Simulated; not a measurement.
**Redistribution: C2H4F2 + C3H7I → CHF2I + C4H10**

Species: C2H4F2 (1,1-difluoroethane) `CC(F)F`, singlet; C3H7I (1-iodopropane) `CCCI`, singlet; CHF2I (difluoroiodomethane) `FC(F)I`, singlet; C4H10 (butane) `CCCC`, singlet. The partners trade CH3 for I; both sit on C, so the bond types are kept.

Shapes, held fixed at every level: PBE0-D4/def2-TZVP. Flexible molecules stand in one conformer, not always the lowest. Programs: an electronic-structure code. Electronic energies: no zero-point or thermal term.

```
               level                    kind  ΔE (kJ/mol)  less CCSD(T)/def2-TZVPP core time (sum over the molecules)
   PBE-D4/def2-TZVPP                     GGA        +37.5                    -13.6                               21 s
r2SCAN-D4/def2-TZVPP                meta-GGA        +41.9                     -9.2                               34 s
  wB97X-V/def2-TZVPP  range-separated hybrid        +47.3                     -3.8                               56 s
   B2PLYP/def2-TZVPP           double hybrid        +47.2                     -3.9                               43 s
      MP2/def2-TZVPP     perturbation theory        +53.6                     +2.5                                  –
     CCSD/def2-TZVPP   coupled cluster or CI        +52.3                     +1.2                                  –
  CCSD(T)/def2-TZVPP   coupled cluster or CI        +51.1                      0.0                            9.4 min
```

The highest level, CCSD(T)/def2-TZVPP, gives ΔE = +51.1 kJ/mol; the levels span +37.5 to +53.6. The column of differences is taken from that level and isn't an error. No measured value is set beside it here. For atoms past krypton def2 sets carry core potentials with scalar relativity. Outer-core shells of I are correlated in most correlated rows, in sets that cover them unevenly. Core time is wall time times threads, on shared x86 and Arm servers, and rough.

Run times: 24 timed runs behind this (inputs of 5 to 14 atoms) needed 1.4 s to 3.1 min of wall time each (median 5.2 s), on 1 to 4 threads of Arm Neoverse V1 or Arm Neoverse V2 (where recorded), plus one NVIDIA H100 GPU for one of the runs. For example: PBE-D4/def2-TZVPP single point (4 runs), 1.4 to 3.2 s each on 2 to 4 threads; PBE0-D4/def2-TZVP vibrational analysis (3 runs), 48 s to 3.1 min each on 2 threads. The times give a sense of scale, and aren't a controlled comparison. Some hosts and some GPUs were shared, so the times are rough. The program was a development build.
